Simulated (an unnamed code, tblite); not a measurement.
Removing an electron: nonaflate (C4SO3F9⁻). The state is a singlet with charge -1. Geometry: r2SCAN-D4/def2-SVP. The unnamed code, gas phase; energy differences of separate SCF runs; the oxidised species was run as a doublet alone.

```csv
atom,x (Å),y (Å),z (Å)
O1,0.662,2.742,0.305
S2,-0.711,2.430,-0.146
O3,-1.625,1.902,0.891
O4,-1.310,3.375,-1.109
C5,-0.433,0.911,-1.220
F6,-1.622,0.357,-1.568
F7,0.201,1.267,-2.368
C8,0.432,-0.218,-0.621
F9,1.712,0.180,-0.528
F10,0.396,-1.270,-1.501
C11,0.008,-0.792,0.752
F12,0.386,0.036,1.734
F13,-1.321,-0.996,0.796
C14,0.662,-2.167,1.060
F15,0.485,-2.451,2.357
F16,0.105,-3.150,0.350
F17,1.975,-2.156,0.815
```

The xTB rows come from tblite.

```json
{"level": "PBE-D4/def2-SVP", "−HOMO (eV)": "0.93", "vertical IE (eV)": "4.58", "−LUMO (eV)": "-3.56", "HOMO–LUMO gap (eV)": "4.49"}
{"level": "PBE0-D4/def2-SVP", "−HOMO (eV)": "2.83", "vertical IE (eV)": "5.23", "−LUMO (eV)": "-4.49", "HOMO–LUMO gap (eV)": "7.32"}
```

Problem. Estimate the rows for GFN1-xTB, GFN2-xTB.

Solution. 
| level | −HOMO (eV) | vertical IE (eV) | −LUMO (eV) | HOMO–LUMO gap (eV) |
| --- | --- | --- | --- | --- |
| GFN1-xTB | 8.86 | 12.08 | 1.81 | 7.04 |
| GFN2-xTB | 7.69 | 11.06 | 0.61 | 7.08 |

 Raw xTB energy differences between charge states are shifted by several eV; the methods need an empirical correction for them.

Wall time of the runs with 17 atoms in the input: PBE-D4/def2-SVP single point in the unnamed code (2 runs), 4.3 to 15 s each on 4 threads; PBE0-D4/def2-SVP single point in the unnamed code (2 runs), 8.5 to 21 s each on 4 threads. They ran on Arm Neoverse V2. Each time covers all that its run computed. The hosts were shared, and the unnamed code was a development build.
